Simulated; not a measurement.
Lv20+, 96 electrons, occupied as [Hg] 5f(5/2: 6, 7/2: 7) 6p(1/2: 2, 3/2: 1) (not the ground configuration). Calculated with a radial shooting solver on a logarithmic mesh with Libxc functionals: Dirac Kohn-Sham, PBE, spin-unpolarised, spherical densities, finite nucleus; Fermi nuclear charge, rms radius 6.12 fm (estimated from 0.836 A^(1/3) + 0.57 fm).

Normalised radial functions P(r) = r R(r) (large component), r in bohr:

r            5d3/2    5f5/2    6p3/2
0.0006627   0.0002   0.0000   0.0022
0.0008769   0.0003   0.0000   0.0037
0.00116     0.0005   0.0000   0.0060
0.001535    0.0009   0.0000   0.0097
0.002031    0.0015   0.0000   0.0156
0.002688    0.0027   0.0000   0.0250
0.003556    0.0050   0.0000   0.0393
0.004705    0.0091   0.0001   0.0608
0.006225    0.0167   0.0002   0.0918
0.008237    0.0308   0.0005   0.1342
0.0109      0.0562   0.0013   0.1874
0.01442     0.1008   0.0034   0.2452
0.01908     0.1753   0.0084   0.2914
0.02525     0.2902   0.0203   0.2962
0.0334      0.4465   0.0473   0.2208
0.0442      0.6153   0.1038   0.0404
0.05848     0.7141   0.2112  -0.2097
0.07737     0.6053   0.3880  -0.3920
0.1024      0.1750   0.6220  -0.3097
0.1355     -0.4876   0.8260   0.0931
0.1807     -0.9620   0.8160   0.5111
0.239      -0.6759   0.4078   0.3856
0.3163      0.3677  -0.3656  -0.3084
0.4185      1.3962  -1.1438  -0.7683
0.5537      1.5876  -1.4583  -0.2439
0.7326      1.0180  -1.1848   0.8139
0.9694      0.3852  -0.6404   1.2766
1.283       0.0795  -0.2160   0.8564
1.697       0.0076  -0.0398   0.2806
2.245       0.0003  -0.0032   0.0398
2.971       0.0000  -0.0001   0.0020

5d3/2: eigenvalue -758.73 eV, 2 radial nodes at r = 0.111, 0.290 bohr, <r> = 0.532 bohr, 90 % of the charge inside 0.763 bohr. 5f5/2: eigenvalue -512.58 eV, 1 radial node at r = 0.280 bohr, <r> = 0.606 bohr, 90 % of the charge inside 0.893 bohr. 6p3/2: eigenvalue -430.30 eV, 4 radial nodes at r = 0.0464, 0.128, 0.283, 0.592 bohr, <r> = 0.974 bohr, 90 % of the charge inside 1.35 bohr.

The run behind this took 0.25 s of wall time on one thread (processor not recorded).
